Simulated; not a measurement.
Z-matrix (Å, degrees):
```
Si
C 1 1.919
H 1 1.483 2 105.1
H 1 1.478 2 108.8 3 119.0
H 1 1.480 2 107.9 3 -118.9
Cl 2 1.820 1 110.6 3 -76.3
O 2 1.177 1 129.0 3 100.9
Zn 4 3.424 1 92.9 2 54.2
```

Total charge 0; spin multiplicity 1. The bonds changed during the relaxation, so this is another structure than the one it started from.

(1) List the r2SCAN/def2-TZVPP orbital energies in eV. (Best estimate.)

## Answers

(1) The calculation gave: Occupied: -9434.36, -2753.62, -1791.87, -1143.65, -1006.25, -1006.24, -1006.24, -517.02, -277.02, -254.99, -193.56, -193.39, -193.35, -142.35, -129.53, -97.23, -97.18, -97.18, -85.28, -85.28, -85.28, -29.18, -22.00, -16.14, -13.79, -12.23, -11.65, -11.58, -11.13, -11.12, -11.12, -11.11, -11.11, -9.63, -9.55, -8.34, -8.02, -7.19, -6.22. Lowest empty: -2.84, -1.20, -1.01, -0.93, -0.66, 0.30, 0.63, 1.34.
